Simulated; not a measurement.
C2H6CuSe2, that is [Cu(SeMe)2]- with one electron fewer. Charge 0, multiplicity 2. Geometry B3LYP-D4/def2-SVPD, that of the charge -1 singlet; atoms count from 1.

| atom | x (Å) | y (Å) | z (Å) |
| --- | --- | --- | --- |
| Cu1 | 1.0175 | 0.2502 | -0.4589 |
| Se2 | 1.0537 | 2.2311 | 0.7415 |
| C3 | -0.7989 | 2.8601 | 0.3657 |
| H4 | -0.9254 | 3.0736 | -0.7037 |
| H5 | -0.9830 | 3.7803 | 0.9381 |
| H6 | -1.5331 | 2.1010 | 0.6649 |
| Se7 | 0.9505 | -1.7383 | -1.6460 |
| C8 | 0.3850 | -2.9618 | -0.1791 |
| H9 | 1.1562 | -3.0133 | 0.6007 |
| H10 | 0.2310 | -3.9670 | -0.5963 |
| H11 | -0.5535 | -2.6159 | 0.2730 |

(1) Estimate the Mulliken populations from the PBE0/def2-TZVPD orbitals of the program.

(2) Where does the spin sit?

(3) And the Mayer bond orders between bonded heavy atoms (over 0.3)?

## Answers

(1) 
| atom | charge (e) | spin (α − β) | d electrons |
| --- | --- | --- | --- |
| Cu1 | -0.37 | 0.08 | 9.76 |
| Se2 | 0.07 | 0.48 | – |
| C3 | -0.51 | -0.03 | – |
| H4 | 0.21 | 0.01 | – |
| H5 | 0.20 | 0.00 | – |
| H6 | 0.21 | 0.01 | – |
| Se7 | 0.07 | 0.48 | – |
| C8 | -0.51 | -0.04 | – |
| H9 | 0.21 | 0.01 | – |
| H10 | 0.20 | 0.00 | – |
| H11 | 0.21 | 0.01 | – |
Mulliken values and Mayer orders depend strongly on the basis. With diffuse functions, as here, like atoms can get unlike values, and bond orders can come out too low or too high.

(2) Summed by element: Cu 0.08, Se 0.95, C -0.07, H 0.04, of 1 unpaired in all. Largest on single atoms: Se7 0.48, Se2 0.48, Cu1 0.08.

(3) Cu1–Se2 0.97 (2.32 Å); Cu1–Se7 0.97 (2.32 Å); Se2–C3 0.83 (1.99 Å); Se7–C8 0.83 (1.99 Å). Values over 0.3 also appear between atoms too far apart for a bond (Se2–Se7 0.31 at 4.63 Å); they arise where an orbital or an unpaired electron spreads over both atoms.
